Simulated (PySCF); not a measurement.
C₂H₇BO₂Si, SMILES C(/[SiH3])=C\B(O)O. Atoms are numbered in the order given.

```xyz
13

Si     2.6188    -0.2002     0.4251
C      0.7510    -0.3260     0.4629
C     -0.0785     0.3006    -0.3913
B     -1.6475     0.1977    -0.3582
O     -2.3352    -0.5704     0.5347
O     -2.3491     0.9159    -1.2719
H      3.1355     0.3493     1.7175
H      3.0287     0.6960    -0.6968
H      3.2331    -1.5514     0.2349
H      0.3153    -0.9634     1.2505
H      0.3627     0.9356    -1.1716
H     -1.7631    -1.0489     1.1415
H     -3.2988     0.7866    -1.1693
```

Geometry optimised at PBE0-D3(BJ)/def2-SVP. The structure was generated by enumeration; whether it is a known compound was not checked. Other conformers were not sampled.

Level of theory: PBE/def2-TZVP in PySCF.

ESP charges are fitted to the potential on shells at 1.4 to 2.0 van der Waals radii. Atomic charges (e):

| atom | ESP fit | Mulliken | meta-Löwdin | IAO | Löwdin |
|---|---|---|---|---|---|
| Si1 | ? | 0.15 | 0.43 | 0.56 | 0.25 |
| C2 | -0.23 | -0.15 | -0.31 | -0.39 | -0.27 |
| C3 | ? | -0.21 | -0.20 | -0.27 | -0.09 |
| B4 | 0.61 | 0.25 | 0.39 | 0.46 | -0.94 |
| O5 | ? | -0.38 | -0.50 | -0.54 | 0.21 |
| O6 | ? | -0.38 | -0.49 | -0.53 | 0.22 |
| H7 | -0.05 | -0.02 | -0.08 | -0.11 | -0.03 |
| H8 | -0.04 | -0.02 | -0.08 | -0.10 | -0.03 |
| H9 | -0.05 | -0.02 | -0.08 | -0.11 | -0.03 |
| H10 | 0.13 | 0.06 | 0.10 | 0.12 | 0.13 |
| H11 | ? | 0.11 | 0.12 | 0.15 | 0.16 |
| H12 | 0.42 | 0.31 | 0.35 | 0.37 | 0.20 |
| H13 | 0.46 | 0.31 | 0.35 | 0.37 | 0.21 |

Fill in the missing entries. (An estimate is asked for; the answer gives what the named calculation found.)


- Si1, ESP fit: 0.20
- C3, ESP fit: -0.27
- O5, ESP fit: -0.67
- O6, ESP fit: -0.66
- H11, ESP fit: 0.17

Computed Mayer and Wiberg (Löwdin basis) orders of the bonds:
| bond | Mayer | Wiberg |
|---|---|---|
| Si1–C2 | 1.00 | 1.18 |
| C2–C3 | 1.80 | 2.01 |
| C3–B4 | 1.00 | 1.16 |
| B4–O5 | 1.34 | 1.98 |
| B4–O6 | 1.37 | 2.00 |
| Si1–H7 | 0.94 | 0.95 |
| Si1–H8 | 0.95 | 0.95 |
| Si1–H9 | 0.94 | 0.95 |
| C2–H10 | 0.93 | 0.82 |
| C3–H11 | 0.93 | 0.79 |
| O5–H12 | 0.88 | 0.94 |
| O6–H13 | 0.87 | 0.94 |
